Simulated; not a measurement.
Values are calculated unless marked as measured or tabulated.
Question: The table gives one normalised radial function P(r) = r R(r) of Ac4+ in [Xe] 4f14 5d10 6p5 6d2 (r in bohr). Level of theory: scalar-relativistic Kohn-Sham, SCAN, spin-polarised, spherical densities, finite nucleus; open shells are filled with parallel spins first (spin-orbit coupling, left out, can overturn this in heavy ions); meta-GGA in the generalised Kohn-Sham scheme; Fermi nuclear charge, rms radius 5.6697 fm (a radial shooting solver on a logarithmic mesh with Libxc functionals).

| r | P |
|---|---|
| 0.002966 | 0.0255 |
| 0.004019 | 0.0410 |
| 0.005447 | 0.0650 |
| 0.007383 | 0.1012 |
| 0.009926 | 0.1513 |
| 0.01345 | 0.2190 |
| 0.01823 | 0.2970 |
| 0.02451 | 0.3624 |
| 0.03322 | 0.3764 |
| 0.04502 | 0.2767 |
| 0.06102 | 0.0232 |
| 0.08203 | -0.3134 |
| 0.1112 | -0.5282 |
| 0.1507 | -0.3221 |
| 0.2026 | 0.2812 |
| 0.2745 | 0.7553 |
| 0.3721 | 0.4175 |
| 0.5043 | -0.5917 |
| 0.678 | -1.2951 |
| 0.9189 | -1.1631 |
| 1.245 | -0.5682 |
| 1.674 | -0.1603 |
| 2.269 | -0.0218 |
| 3.075 | -0.0013 |
| 4.168 | 0.0000 |
| 5.603 | 0.0000 |
| 7.594 | 0.0000 |

Which n and l does it have? It may be an empty orbital.

Answer: n = 5, l = 1: the number of nodes gives n - l - 1 = 3, the rise at small r (about r^(l+1), flatter next to the nucleus through relativity) gives l, and the extent must fit the shell. The curve is that of 5p down; the table hardly tells the two spins apart. 5p down: eigenvalue -221.95 eV, 3 radial nodes at r = 0.0623, 0.179, 0.426 bohr, <r> = 0.803 bohr, 90 % of the charge inside 1.14 bohr.

Timing: the calculation behind this took 0.21 s of wall time on one thread (processor not recorded).
